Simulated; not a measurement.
CH₄OSSi, SMILES `O[SiH2]C=S`. Total charge 0; spin multiplicity 1. All single points use the PBE0-D4/def2-TZVP geometry. It is one conformer, not always the lowest.

```xyz
8

O     0.966   -0.319   -1.392
Si   -0.466   -0.254   -0.608
C    -0.129    0.349    1.146
S     1.379    0.691    1.608
H     1.704   -0.044   -0.829
H    -1.108   -1.592   -0.530
H    -1.405    0.695   -1.260
H    -0.942    0.474    1.866
```

(1) What is the dipole moment at PBE/def2-TZVPP? (Best estimate.)

(2) And with r2SCAN, B3LYP, ωB97M-V? (Estimate.)

(3) Give the Mulliken charges with PBE, ωB97M-V, r2SCAN in def2-TZVPP. (Best estimate.)

## Answers

(1) Computed: 1.37 D, with components (-1.04, 0.15, 0.89) D in this frame, pointing from negative to positive charge.

(2) Computed: r2SCAN 1.42 D, B3LYP 1.45 D, ωB97M-V 1.40 D.

(3) The calculation gave: 
```tsv
atom	PBE	ωB97M-V	r2SCAN
O1	-0.36	-0.40	-0.43
Si2	0.46	0.46	0.56
C3	-0.08	-0.16	-0.09
S4	-0.16	-0.13	-0.16
H5	0.18	0.18	0.20
H6	-0.07	-0.04	-0.09
H7	-0.07	-0.04	-0.09
H8	0.11	0.13	0.09
```

B3LYP here is the variant with VWN-RPA as its local correlation; programs differ in this.

Wall times of runs on this molecule (8 atoms): PBE0-D4/def2-TZVPP single point, 3.6 s; B97M-V/def2-TZVPP single point, 12 s; PBE0-D4/def2-TZVP relaxation, 33 s; PBE0-D4/def2-TZVP vibrational analysis, 2.2 min. They ran on 2 threads of Arm Neoverse V1. The hosts were shared, so the times are rough. The program was a development build.
